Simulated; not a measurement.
# Nudged elastic band run: F2GeH2

The input (input.yaml):

```yaml
crystal:
  periodic: [false, false, false]
  atoms:
    - { symbol: Ge, position_ang: [0.202213, 0.057991, 0.241173] }
    - { symbol: H, position_ang: [0.211311, -0.063787, 1.763138] }
    - { symbol: F, position_ang: [1.844461, 0.010798, -0.304781] }
    - { symbol: H, position_ang: [-0.474516, 1.26231, -0.409223] }
    - { symbol: F, position_ang: [-0.528769, -1.373411, -0.402406] }
basis:
  gaussian: { orbitals: def2-SVP }
hamiltonian:
  xc: r2scan
  dispersion: d4
neb:
  order_check: false
  images: 7
  f_tol: 0.05
  max_iterations: 60
  final_atoms:
    - { symbol: Ge, position_ang: [-0.59436843, 0.64102238, 0.64279594] }
    - { symbol: H, position_ang: [1.10005113, -0.79315792, 0.33616456] }
    - { symbol: F, position_ang: [1.57033338, 0.00861151, 0.61012832] }
    - { symbol: H, position_ang: [-0.38651612, 1.16972114, -0.855534] }
    - { symbol: F, position_ang: [-0.43479996, -1.13229612, 0.15434618] }
  initial_path:
    images:
      - { positions_ang: [[0.202213, 0.057991, 0.241173], [0.211311, -0.063787, 1.763138], [1.844461, 0.010798, -0.304781], [-0.474516, 1.26231, -0.409223], [-0.528769, -1.373411, -0.402406]] }
      - { positions_ang: [[0.15157953, 0.04353152, 0.18099797], [0.40021283, -0.04811795, 1.68705984], [1.83634241, 0.00803014, -0.10343682], [-0.5387018, 1.26308175, -0.43524368], [-0.59473297, -1.37262446, -0.4414763]] }
      - { positions_ang: [[0.10094607, 0.02907204, 0.12082293], [0.58911466, -0.03244891, 1.61098167], [1.82822382, 0.00526229, 0.09790737], [-0.6028876, 1.2638535, -0.46126437], [-0.66069694, -1.37183791, -0.48054661]] }
      - { positions_ang: [[0.0503126, 0.01461255, 0.0606479], [0.77801649, -0.01677986, 1.53490351], [1.82010522, 0.00249443, 0.29925155], [-0.6670734, 1.26462524, -0.48728505], [-0.72666091, -1.37105137, -0.51961691]] }
      - { positions_ang: [[-0.00032086, 0.00015307, 0.00047287], [0.96691832, -0.00111082, 1.45882534], [1.81198663, -0.00027343, 0.50059574], [-0.7312592, 1.26539699, -0.51330574], [-0.79262489, -1.37026482, -0.55868721]] }
      - { positions_ang: [[-0.14883275, 0.1603704, 0.16105363], [1.00020152, -0.19912259, 1.17816015], [1.75157332, 0.00194781, 0.52797888], [-0.64507343, 1.24147803, -0.5988628], [-0.70316865, -1.31077265, -0.38042886]] }
      - { positions_ang: [[-0.29734465, 0.32058773, 0.3216344], [1.03348472, -0.39713437, 0.89749495], [1.69116, 0.00416904, 0.55536203], [-0.55888766, 1.21755907, -0.68441987], [-0.61371242, -1.25128047, -0.20217052]] }
      - { positions_ang: [[-0.44585654, 0.48080505, 0.48221517], [1.06676793, -0.59514614, 0.61682976], [1.63074669, 0.00639028, 0.58274518], [-0.47270189, 1.1936401, -0.76997693], [-0.52425619, -1.1917883, -0.02391217]] }
      - { positions_ang: [[-0.59436843, 0.64102238, 0.64279594], [1.10005113, -0.79315792, 0.33616456], [1.57033338, 0.00861151, 0.61012832], [-0.38651612, 1.16972114, -0.855534], [-0.43479996, -1.13229612, 0.15434618]] }
```

Launched with:

```bash
$ dft run input.yaml --threads 1 --pin off --max-ram 2048MiB --backend cpu --events-out ev --progress --plain --runs-dir out
```

Output, in part (warnings, iteration lines, the closing report on the highest movable image, with atoms numbered from 0):

```
NEB end point (image 0): max|allowed force component| = 2.293e-2 eV/Å (the criterion of neb.relax_end_points is 1.000e-2)
NEB end point (image 8): max|allowed force component| = 2.960e-2 eV/Å (the criterion of neb.relax_end_points is 1.000e-2)
NEB iter   1: max|band force component| = 9.021e0 eV/Å  barrier→ = 4.3656 eV  barrier← = 2.8975 eV  Δτ_max = 0.1950 Å  (224 SCF iters)
NEB iter   2: max|band force component| = 2.128e0 eV/Å  barrier→ = 2.7450 eV  barrier← = 1.2770 eV  Δτ_max = 0.1963 Å  (225 SCF iters)
NEB iter   3: max|band force component| = 1.464e0 eV/Å  barrier→ = 2.4869 eV  barrier← = 1.0189 eV  Δτ_max = 0.1959 Å  (208 SCF iters)
NEB iter   4: max|band force component| = 1.491e0 eV/Å  barrier→ = 2.6474 eV  barrier← = 1.1794 eV  Δτ_max = 0.1006 Å  (210 SCF iters)
NEB iter   5: max|band force component| = 1.167e0 eV/Å  barrier→ = 2.5518 eV  barrier← = 1.0838 eV  Δτ_max = 0.1011 Å  (204 SCF iters)
NEB iter   6: max|band force component| = 1.438e0 eV/Å  barrier→ = 2.5060 eV  barrier← = 1.0379 eV  Δτ_max = 0.0507 Å  (205 SCF iters)
NEB iter   7: max|band force component| = 1.103e0 eV/Å  barrier→ = 2.5130 eV  barrier← = 1.0449 eV  Δτ_max = 0.0507 Å  (183 SCF iters)
NEB iter   8: max|band force component| = 6.212e-1 eV/Å  barrier→ = 2.5313 eV  barrier← = 1.0633 eV  CI = image 3  Δτ_max = 0.0994 Å  (181 SCF iters)
NEB iter   9: max|band force component| = 6.514e-1 eV/Å  barrier→ = 2.5457 eV  barrier← = 1.0777 eV  CI = image 3  Δτ_max = 0.0498 Å  (187 SCF iters)
NEB iter  10: max|band force component| = 1.735e-1 eV/Å  barrier→ = 2.5420 eV  barrier← = 1.0740 eV  CI = image 3  Δτ_max = 0.0718 Å  (183 SCF iters)
NEB iter  11: max|band force component| = 6.785e-2 eV/Å  barrier→ = 2.5405 eV  barrier← = 1.0725 eV  CI = image 3  Δτ_max = 0.0106 Å  (183 SCF iters)
NEB iter  12: max|band force component| = 2.582e-2 eV/Å  barrier→ = 2.5400 eV  barrier← = 1.0720 eV  CI = image 3  Δτ_max = 0.0000 Å  (368 SCF iters)
Total energy: -61969.83186360 eV, -2277.3493163265 hartree
Atom 0 at    -0.254245     0.086577     0.349790 Å, force     0.000732     0.012092     0.010451 eV/Å
Atom 1 at     0.982895    -0.067680     1.405267 Å, force     0.000651    -0.003391    -0.000733 eV/Å
Atom 2 at     1.750362    -0.005544     0.373826 Å, force     0.002824     0.005514     0.000605 eV/Å
Atom 3 at    -0.560620     1.216440    -0.673108 Å, force     0.002931     0.004118    -0.002184 eV/Å
Atom 4 at    -0.663693    -1.335892    -0.567873 Å, force    -0.007138    -0.018335    -0.008138 eV/Å
Dipole moment:    -0.208404     0.333019     0.273860 e Å
```

The forces met the threshold. Neighbouring images differ by up to 1.2 eV, so the band resolves the path poorly. A vibrational analysis at the climbing image gives one clearly imaginary mode, 1191i cm⁻¹: a first-order saddle point. The orbitals stay closed-shell, which can raise the energy where a bond breaks towards radicals; this wasn't checked here.

Final band (atoms are numbered from 1 in the order of the input):

| image | path coordinate (Å) | energy (kcal/mol) | Ge1–H2 (Å) | Ge1–F3 (Å) | H2–F3 (Å) |
| --- | --- | --- | --- | --- | --- |
| 0 | 0.00 | 0.0 | 1.53 | 1.73 | 2.64 |
| 1 | 0.43 | 8.1 | 1.52 | 1.74 | 2.22 |
| 2 | 0.85 | 36.2 | 1.52 | 1.82 | 1.75 |
| 3 | 1.28 | 58.6 | 1.63 | 2.01 | 1.29 |
| 4 | 1.78 | 43.9 | 2.14 | 2.29 | 0.95 |
| 5 | 2.28 | 40.4 | 2.68 | 2.34 | 0.93 |
| 6 | 2.78 | 39.4 | 2.73 | 2.35 | 0.93 |
| 7 | 3.28 | 36.6 | 2.57 | 2.35 | 0.94 |
| 8 | 3.78 | 33.9 | 2.24 | 2.26 | 0.97 |

Run time: 3.8 min on 1 thread of Intel(R) Xeon(R) Platinum 8488C (Sapphire Rapids), with other jobs on the host, peak memory 0.14 GiB.
